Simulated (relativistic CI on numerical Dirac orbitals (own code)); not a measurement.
# One change at a time: Mc57+

Base calculation: Dirac-Coulomb-Breit CI, separate exchange-only KLI orbitals for each configuration, model QED (radiative potential, 1s self-energy scaled to tabulated hydrogen-like ionisation energies up to Z = 110 and extrapolated), unscaled Slater integrals.

Configurations in the expansion (outside the closed core [Ar] 3d10): 4s²4p⁶4d¹⁰4f¹², 4s²4p⁶4d⁹4f¹³, 4s²4p⁶4d¹⁰4f¹¹5s, 4s²4p⁶4d⁸4f¹⁴, 4s²4p⁶4d¹⁰4f¹⁰5s², 4s²4p⁵4d¹⁰4f¹³, 4s²4p⁶4d¹⁰4f¹¹5p, 4s²4p⁶4d¹⁰4f¹⁰5s5p, 4s²4p⁶4d⁹4f¹²5s, 4s²4p⁴4d¹⁰4f¹⁴, 4s²4p⁶4d⁸4f¹³5s, 4s4p⁶4d¹⁰4f¹³, 4s²4p⁶4d¹⁰4f¹¹5f, 4s²4p⁵4d¹⁰4f¹¹5s², 4p⁶4d¹⁰4f¹⁴, 4s4p⁶4d⁹4f¹⁴. Levels of other configurations are missing.

Variants: (1) only the first 3 configurations. Shifts of the energy above 4s²4p⁶4d¹⁰4f¹² ³H6, in eV, for the lowest level and the first level of each name with at least 55 % of one term (blank where a level changes its place among those of its configuration and J or its character, or is not in the variant):

| Level | Base | Δ(1) |
| --- | --- | --- |
| 4s²4p⁶4d¹⁰4f¹² ³H6 | 0.000 | 0.000 |
| 4s²4p⁶4d¹⁰4f¹² ³F4 | 2.134 | +0.228 |
| 4s²4p⁶4d¹⁰4f¹² ³H5 | 43.457 | -0.020 |
| 4s²4p⁶4d¹⁰4f¹² ³F3 | 47.146 | +0.171 |
| 4s²4p⁶4d¹⁰4f¹² ³P2 | 54.834 | +0.382 |
| 4s²4p⁶4d¹⁰4f¹² ¹I6 | 56.256 | +0.015 |
| 4s²4p⁶4d¹⁰4f¹² ³P1 | 60.066 | +0.512 |
| 4s²4p⁶4d¹⁰4f¹² ³H4 | 89.473 | +0.052 |
| 4s²4p⁶4d¹⁰4f¹¹5s ⁵I°8 | 476.510 | +0.003 |
| 4s²4p⁶4d¹⁰4f¹¹5s ³D°3 | 496.328 | +0.612 |
| 4s²4p⁶4d¹⁰4f¹¹5s ⁵I°7 | 520.266 | 0.000 |
| 4s²4p⁶4d¹⁰4f¹¹5s ³P°0 | 535.584 | +0.533 |
| 4s²4p⁶4d¹⁰4f¹¹5s ³I°6 | 536.809 | +0.153 |
| 4s²4p⁶4d¹⁰4f¹¹5s ³L°9 | 538.098 | -0.088 |
| 4s²4p⁶4d¹⁰4f¹¹5s ¹I°6 | 538.193 | +0.171 |
| 4s²4p⁶4d⁹4f¹³ ³H°6 | 539.124 | -0.104 |
| 4s²4p⁶4d¹⁰4f¹¹5s ⁵D°4 | 539.461 | +0.525 |
| 4s²4p⁶4d⁹4f¹³ ³F°4 | 541.821 | -0.093 |

At this charge energies of transitions that change n are usually good to better than 1 %, and those within a shell (Δn = 0) to a few per cent.

Ionisation energy from the two ground configurations alone: base 3544.67 eV.

LS names give the leading component of a level, which can be under half, so a name can repeat, a term be missing and a line seem to break the LS rules.

Run times: of two timed runs behind this, the shorter took 0.17 s of wall time and the longer 1.8 s, on one thread (processor not recorded).
